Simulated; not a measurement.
Saddle point of CH$_{7}$BOS, singlet (CH₅BO ([BH2][O][CH3]) + H₂S → BH₃S ([BH2][SH]) + CH₄O ([CH3][OH]) (still joined by a long B–O bond); bonds formed: B1–S7, O2–H6; bonds broken: H6–S7; bonds weakened to dative contacts: B1–O2), PBE0-D4/def2-TZVP structure:

```
11
angstrom
B -0.9326 0.2013 -0.4597
O 0.0740 0.0123 0.6470
C 0.7709 -1.2166 0.6862
H -2.0277 0.5114 -0.0844
H -0.8378 -0.6139 -1.3394
H 0.6148 1.0842 -0.0298
S 0.0228 1.8762 -1.1827
H 1.5046 -1.1710 1.4922
H 0.0728 -2.0339 0.8864
H 1.2796 -1.4195 -0.2630
H -0.5415 2.7696 -0.3529
```

Energies are electronic, without zero-point energy. Barriers and step energies count from the start structure reached by relaxing down the imaginary mode; all methods use the PBE0-D4 structures, on which another method's saddle can fall below an end. Basis: def2-TZVPP, with def2-QZVPP for the basis limit; cores frozen in the correlated methods. B3LYP uses VWN-RPA correlation. Extrapolation: Hartree–Fock as exp(−7.88 √X), correlation as X^−2.97.

```json
{"method": "SPW92", "barrier (kJ/mol)": "25.7", "step energy (kJ/mol)": "-14.7"}
{"method": "PBE-D4", "barrier (kJ/mol)": "58.3", "step energy (kJ/mol)": "8.1"}
{"method": "BLYP-D4", "barrier (kJ/mol)": "?", "step energy (kJ/mol)": "29.2"}
{"method": "r2SCAN-D4", "barrier (kJ/mol)": "70.3", "step energy (kJ/mol)": "10.8"}
{"method": "B97M-V", "barrier (kJ/mol)": "90.9", "step energy (kJ/mol)": "18.0"}
{"method": "PBE0-D4", "barrier (kJ/mol)": "70.9", "step energy (kJ/mol)": "6.2"}
{"method": "B3LYP-D4", "barrier (kJ/mol)": "93.4", "step energy (kJ/mol)": "25.9"}
{"method": "r2SCAN0-D4", "barrier (kJ/mol)": "78.9", "step energy (kJ/mol)": "8.8"}
{"method": "BHLYP-D4", "barrier (kJ/mol)": "110.8", "step energy (kJ/mol)": "25.9"}
{"method": "CAM-B3LYP-D4", "barrier (kJ/mol)": "95.5", "step energy (kJ/mol)": "22.6"}
{"method": "wB97X-V", "barrier (kJ/mol)": "90.7", "step energy (kJ/mol)": "15.2"}
{"method": "wB97M-V", "barrier (kJ/mol)": "90.6", "step energy (kJ/mol)": "15.9"}
{"method": "B2PLYP", "barrier (kJ/mol)": "94.1", "step energy (kJ/mol)": "23.0"}
{"method": "PBE-QIDH", "barrier (kJ/mol)": "?", "step energy (kJ/mol)": "5.6"}
{"method": "RPA on PBE", "barrier (kJ/mol)": "93.5", "step energy (kJ/mol)": "23.4"}
{"method": "HF", "barrier (kJ/mol)": "163.9", "step energy (kJ/mol)": "48.6"}
{"method": "MP2", "barrier (kJ/mol)": "?", "step energy (kJ/mol)": "10.0"}
{"method": "CCSD", "barrier (kJ/mol)": "104.6", "step energy (kJ/mol)": "21.0"}
{"method": "CCSD(T)", "barrier (kJ/mol)": "92.4", "step energy (kJ/mol)": "16.7"}
```

Fill in the withheld barriers. (To be estimated.)

Computed: PBE-QIDH 78.9; MP2 80.2; BLYP-D4 85.3 kJ/mol. Each is the energy of the saddle less that of the start structure, by the same method.

For comparison, the barrier by CCSD(T) at an estimated basis limit (MP2 extrapolated from triple and quadruple zeta, plus CCSD(T) − MP2 in triple zeta) is 90.7 kJ/mol.

No T1 diagnostic of these runs exceeds 0.013.

Labels in which every atom is bracketed show which atoms are joined, not bond orders.

For scale, one of the runs: CCSD(T)/def2-TZVPP, 233 basis functions, launched by `dft run in.yaml --threads 4 --pin off --events-out ev --progress --plain --max-ram 9574MiB`. The run took 110 s on 4 CPU threads of an Arm Neoverse V1 (shared host), with 4.2 GiB of host memory at its peak.
